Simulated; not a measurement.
C$_{3}$H$_{7}$O$_{2}$, charge -1, singlet, at a GFN2-xTB geometry (a state made from the parent by changing its charge) (a gas-phase anion, which may not be bound at this level); R2SCAN/def2-TZVP run with an electronic-structure code.

The program was given this input:
Input:
```yaml
crystal:
  periodic: [false, false, false]
  atoms:
    - {symbol: C, position_ang: [1.97773645, 0.37732039, 0.06576678]}
    - {symbol: O, position_ang: [1.17788326, -0.60494902, -0.51743340]}
    - {symbol: C, position_ang: [-0.19546229, -0.21479237, -0.66583173]}
    - {symbol: C, position_ang: [-1.02995615, 0.04689024, 0.64236821]}
    - {symbol: O, position_ang: [-2.29363174, 0.24498665, 0.40611482]}
    - {symbol: H, position_ang: [1.89310648, 1.33391365, -0.47278045]}
    - {symbol: H, position_ang: [1.71951790, 0.55392028, 1.11650170]}
    - {symbol: H, position_ang: [3.01068901, 0.02232612, 0.00599687]}
    - {symbol: H, position_ang: [-0.66224896, -1.04470813, -1.20093556]}
    - {symbol: H, position_ang: [-0.24875420, 0.68322052, -1.30180775]}
    - {symbol: H, position_ang: [-0.79392121, -0.85256159, 1.31869963]}
    - {symbol: H, position_ang: [-0.50630936, 0.92707848, 1.17105472]}
basis:
  gaussian:
    orbitals: def2-TZVP
hamiltonian:
  xc: r2scan
total_charge: -1
```

It wrote (shortened):

```
Functional definition: r2SCAN
1150 factors; their error is unknown
mean field evaluation 1: about -7310.8030 eV, gradient 5.3e1 eV
mean field evaluation 2: about -7175.6568 eV, gradient 1.7e2 eV
mean field evaluation 4: about -7316.8302 eV, gradient 9.5e0 eV
mean field evaluation 8: about -7317.0897 eV, gradient 1.6e-1 eV
mean field evaluation 16: about -7317.0583 eV, gradient 4.9e-4 eV
mean field -7317.05828708 eV, -268.8969323699 hartree, gradient 1.4e-5 eV, S^2 0.000000; 0 other end points of the search recorded, 0 dependent functions left out
reference -7317.05829837 eV, -268.8969327850 hartree; 21, 21 occupied and 176, 176 virtual orbitals, 1150 factors
Total energy: -7317.05829837 eV, -268.8969327850 hartree
```
